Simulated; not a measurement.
The numbers below are computed, except where a source is named.
Problem. Coulomb parameter of the 5f shell of the nobelium ion No2+ in the model configuration [Rn] 5f13 6d1, as a second difference U = [E(n + 0.5) + E(n - 0.5) - 2 E(n)] / (0.5)^2 with all orbitals relaxed. "Bare": the charge of the atom changes with n. "Screened": the 6d shell takes up the change at fixed total charge, which measures U(5f,5f) + U(6d,6d) - 2 U(5f,6d). Code: a radial shooting solver on a logarithmic mesh with Libxc functionals. Model: scalar-relativistic Kohn-Sham, r2SCAN, spin-unpolarised, spherical densities, finite nucleus; meta-GGA in the generalised Kohn-Sham scheme; Fermi nuclear charge, rms radius 5.9 fm (estimated from 0.836 A^(1/3) + 0.57 fm). Estimate both.

Solution. U(bare) = 15.111 eV, U(screened by 6d) = 3.418 eV, against the Slater integral F0(5f,5f) = 24.557 eV with frozen orbitals.

Cost: 5 timed runs behind this took 0.17 to 0.18 s of wall time each (median 0.18 s), on one thread (processor not recorded).
